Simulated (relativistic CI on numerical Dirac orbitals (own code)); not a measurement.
Method of calculation: Dirac-Coulomb-Breit CI, separate exchange-only KLI orbitals for each configuration, model QED, unscaled Slater integrals (own radial code, finite nucleus).

Configuration list (outside the closed core [Kr]): 4d10.4f14.5s2, 4d10.4f14.5s.5p, 4d10.4f14.5s.5d, 4d10.4f14.5s.5f, 4d10.4f14.5s.5g, 4d10.4f13.5s2.5p, 4d10.4f14.5p.5d, 4d10.4f14.5s.6s, 4d10.4f13.5s2.5d, 4d10.4f14.5p.5g, 4d10.4f14.5d.5f, 4d10.4f14.5s.6p, 4d9.4f14.5s2.5p, 4d10.4f13.5s2.5f, 4d10.4f14.5s.6d, 4d10.4f13.5s2.6s, 4d10.4f14.5p2, 4d10.4f13.5p3, 4d10.4f14.5d2, 4d10.4f13.5p.5d2, 4d10.4f14.5f2, 4d10.4f13.5p.5f2, 4d10.4f14.5p.5f, 4d10.4f13.5p2.5f, 4d10.4f14.5g2, 4d10.4f13.5p.5g2, 4d10.4f14.5d.5g, 4d10.4f13.5p.5d.5g. Double excitations out of closed p, d and f shells are left out; levels of such configurations are missing from the list, as are those of other unlisted configurations, and high levels can miss mixing partners. These lack a partner that the ground configuration has and come out too high: 4d10.4f13.5s2.5d, 4d9.4f14.5s2.5p, 4d10.4f13.5s2.6s, 4d10.4f13.5s2.5f.

At this charge energies of transitions that change n are usually good to better than 1 %, and those within a shell (Δn = 0) to a few per cent.

Outline of the computed level scheme of Og LVII. Lowest level of each configuration: 4d10.4f14.5s2 1S_0 at 0.00 eV; 4d10.4f14.5s.5p 3P°_0 at 113.22 eV; 4d10.4f14.5p2 3P_0 at 254.05 eV; 4d10.4f13.5s2.5p 3D_3 at 548.84 eV; 4d10.4f14.5s.5d 3D_1 at 710.32 eV; 4d10.4f14.5p.5d 3F°_2 at 831.68 eV; 4d10.4f14.5s.5f 3F°_2 at 1007.75 eV; 4d9.4f14.5s2.5p 3P°_2 at 1126.33 eV; 4d10.4f14.5p.5f 3G_3 at 1129.36 eV.

Some strong electric-dipole decays among the lowest 40 levels: 4d10.4f14.5p.5d 3D°_1 → 4d10.4f14.5p2 3P_0 (1.4e+13 s⁻¹); 4d10.4f14.5p2 1S_0 → 4d10.4f14.5s.5p 1P°_1 (1.3e+13 s⁻¹); 4d10.4f14.5s.5d 3D_2 → 4d10.4f14.5s.5p 3P°_1 (1.2e+13 s⁻¹); 4d10.4f14.5s.5p 1P°_1 → 4d10.4f14.5s2 1S_0 (9.9e+12 s⁻¹); 4d10.4f14.5p2 3P_2 → 4d10.4f14.5s.5p 1P°_1 (7.3e+12 s⁻¹); 4d10.4f14.5p2 3P_2 → 4d10.4f14.5s.5p 3P°_2 (7.1e+12 s⁻¹); 4d10.4f14.5s.5d 3D_1 → 4d10.4f14.5s.5p 3P°_0 (7.0e+12 s⁻¹); 4d10.4f14.5p2 1D_2 → 4d10.4f14.5s.5p 3P°_1 (5.2e+12 s⁻¹).

LS names give the leading component of a level, which can be under half, so a name can repeat, a term be missing and a line seem to break the LS rules.

Timing: the calculation behind this took 7.4 s of wall time on one thread of Arm Neoverse V2. The host was shared with other jobs.
